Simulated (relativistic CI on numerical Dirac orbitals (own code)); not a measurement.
Electric-dipole transitions in Mt XCVIII

These numbers are calculated, not measured: Dirac-Coulomb-Breit CI, orbitals from a KLI potential per configuration, a model potential for QED, unscaled Slater integrals (own radial code, finite nucleus).

Configurations in the expansion (outside the closed core [Ne]): 3s², 3s3p, 3p², 3s3d, 3d², 3p3d, 3p4s, 3s4s, 3d4s, 3s4p, 3s4d, 3s4f, 3s5s, 3s5p, 4s², 3s5d, 3s5f, 3s5g, 3s6s, 3s6p, 3s6d. Levels of other configurations are missing.

```csv
λ vac (nm),Lower,Upper,A (s⁻¹),gf,Branching (%)
0.16805,3s3p ³P°2 [5],3s4d ³D3 [46],6.45e+14,1.91e+00,99.7
0.16938,3s3p ¹P°1 [6],3s4d ¹D2 [47],5.76e+14,1.24e+00,88.6
0.17388,3p² ¹D2 [7],3s4f ³F°3 [49],5.08e+14,1.61e+00,35.5
0.17474,3s3d ³D1 [9],3s4f ³F°2 [48],1.16e+15,2.66e+00,81.4
0.17561,3s3d ³D2 [10],3s4f ³F°3 [49],8.15e+14,2.64e+00,56.8
0.18512,3s3d ³D3 [13],3s4f ³F°4 [50],1.33e+15,6.14e+00,99.4
0.18564,3s3d ¹D2 [14],3s4f ¹F°3 [51],1.26e+15,4.57e+00,94.8
0.21211,3s3p ³P°2 [5],3s4s ³S1 [36],3.58e+14,7.25e-01,66.4
0.37784,3s4d ³D2 [45],3s5f ³F°3 [69],2.25e+14,3.36e+00,29.8
0.39764,3s4d ¹D2 [47],3s5f ¹F°3 [71],2.27e+14,3.77e+00,32.5
0.39770,3s4d ³D3 [46],3s5f ³F°4 [70],2.38e+14,5.08e+00,34.2
0.40493,3s4f ³F°2 [48],3s5g ³G3 [72],3.73e+14,6.42e+00,89.4
0.40548,3s4f ³F°3 [49],3s5g ³G4 [73],3.89e+14,8.62e+00,93.3
0.41358,3s4f ³F°4 [50],3s5g ³G5 [74],3.94e+14,1.11e+01,97.3
0.41466,3s4f ¹F°3 [51],3s5g ¹G4 [75],3.82e+14,8.87e+00,94.5
0.41625,3s3p ³P°1 [3],3s3d ³D2 [10],1.79e+14,2.32e+00,100.0
0.41650,3p3d ³F°2 [11],3d² ³F2 [23],8.10e+13,1.05e+00,51.3
0.41781,3s3p ³P°0 [2],3s3d ³D1 [9],7.36e+13,5.78e-01,81.0
0.41840,3s3p ³P°2 [5],3p² ³P2 [17],1.06e+14,1.39e+00,50.5
0.41922,3p² ¹D2 [7],3p3d ³D°2 [19],8.98e+13,1.18e+00,48.9
0.41959,3s3d ³D3 [13],3p3d ³D°3 [27],5.89e+13,1.09e+00,55.3
0.42002,3p² ³P0 [4],3p3d ³D°1 [12],1.06e+14,8.43e-01,99.8
0.42036,3p3d ³F°3 [16],3d² ¹G4 [31],7.55e+13,1.80e+00,96.8
0.42106,3s² ¹S0 [1],3s3p ¹P°1 [6],1.42e+14,1.13e+00,99.9
0.42368,3s3d ³D1 [9],3p3d ³D°2 [19],6.53e+13,8.79e-01,35.5
0.42598,3p3d ³D°1 [12],3d² ³F2 [23],7.67e+13,1.04e+00,48.5
0.42625,3s3d ³D3 [13],3p3d ³F°4 [25],1.01e+14,2.47e+00,99.8
0.42719,3s3p ¹P°1 [6],3p² ³P2 [17],1.04e+14,1.42e+00,49.3
0.42728,3s3d ³D2 [10],3p3d ³F°3 [20],1.75e+14,3.36e+00,99.3
0.42764,3s3d ¹D2 [14],3p3d ¹D°2 [26],8.12e+13,1.11e+00,75.5
```

Terms are leading LS components. Brackets give the number of a level in order of energy, since labels repeat. The list gives strong lines, with weight on those to low levels, without lines whose two gauges differ by over a factor of 2.5. Levels whose partners in the same complex of configurations lie outside the list can be far off, and so can their lines. Rates are taken at the computed energies, electric ones in the length gauge.

At this charge energies of transitions that change n are usually good to better than 1 %, and those within a shell (Δn = 0) to a few per cent.

LS names give the leading component of a level, which can be under half, so a name can repeat, a term be missing and a line seem to break the LS rules.

Cost: the calculation behind this needed 2.2 s of wall time on one thread (processor not recorded).
